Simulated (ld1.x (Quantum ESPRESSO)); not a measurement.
# thulium (Tm): ultrasoft pseudisation with PBE, scalar-relativistic reference atom.

| Item | Value |
| --- | --- |
| Element | Tm |
| Generator | ld1.x (Quantum ESPRESSO) 7.5 |
| Type | ultrasoft |
| Functional | PBE |
| Relativity | scalar-relativistic |
| Frozen core | [Kr] 4d10 4f13 |
| Valence charge | 10 |
| Reference configuration | 5s2 5p6 5d0 6s2 6p0 |
| Partial waves | 5s (bound): rcut 1.60, rcutus 2.05 bohr; 6s (bound): rcut 1.60, rcutus 2.05 bohr; 5p (bound): rcut 1.95, rcutus 2.40 bohr; 6p (bound, empty): rcut 1.95, rcutus 2.40 bohr; 5d (bound, empty): rcut 3.15, rcutus 3.40 bohr; 5d channel at 1.9 Ry: rcut 3.15, rcutus 3.40 bohr |
| Local potential | all-electron potential smoothed inside 3.15 bohr (lloc = -1) |
| Core correction | a·sin(br)/r model core, default radius (core density twice the valence density) |
| Augmentation charge | built from norm-conserving waves at rcut, not smoothed further |

All-electron outer shells of the reference configuration (PBE, scalar-relativistic, ld1.x):

```csv
shell,level (eV),outermost node (bohr),outermost maximum (bohr)
4d,-171.61,0.24,0.50
5s,-53.37,0.59,1.10
5p,-26.90,0.63,1.26
6s,-3.87,1.49,3.33
4f,-3.09,–,0.50
6p,-1.12,1.84,4.67
5d,-0.79,0.72,2.12
```

Results:

- Largest excitation error: -2713 meV (all-electron minus pseudo) for 5s1 5p6 5d0 6s2 6p0, out of 7 test configurations
- Lowest eigenvalue of the overlap operator: 0.12 (s channel)

A Bessel basis up to 400 Ry misses an occupied level by 0.31 Ry, so cutoffs and ghosts were not judged. The potential misses its own reference levels by up to 1.8 eV, so it is not fit for use.

Generation and tests took about 2.5 s on one core of a shared server CPU.
